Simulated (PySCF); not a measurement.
CH₅NSSe (SMILES CS[Se]N), singlet, at a GFN2-xTB geometry.

The PySCF input:
```python
from pyscf import gto, scf, dft

mol = gto.M(
    atom='''
Se    0.389882    0.271647    0.744536
N     0.996111    1.567527   -0.454396
H     2.008969    1.632021   -0.439189
H     0.611952    2.476376   -0.219363
S    -0.285927   -1.213867   -0.668658
C    -1.927668   -0.579569   -1.162514
H    -2.573004   -0.507814   -0.292937
H    -2.328193   -1.297701   -1.869305
H    -1.807652    0.387704   -1.639052
''',
    basis='cc-pv(d+d)z',
    charge=0,
    spin=0,
    verbose=4,
    max_memory=1800,
)

mf = dft.RKS(mol)
mf.xc = 'camb3lyp'
mf = mf.density_fit(auxbasis='def2-universal-jkfit')
mf.kernel()
```

Problem. Predict the HOMO-LUMO gap from PySCF with DF-CAMB3LYP/cc-pV(D+d)Z.

Solution. 8.61 eV

Problem. Give the dipole moment at the level DF-CAMB3LYP/cc-pV(D+d)Z.

Solution. 1.88 D

Problem. What Mulliken (on the basis functions themselves) charges in atom order does DF-CAMB3LYP/cc-pV(D+d)Z give?

Solution. Se1 0.13, N2 -0.33, H3 0.12, H4 0.11, S5 -0.09, C6 -0.12, H7 0.06, H8 0.06, H9 0.07

Problem. Predict the total energy from DF-CAMB3LYP/cc-pV(D+d)Z.

Solution. -2895.6585 Eh
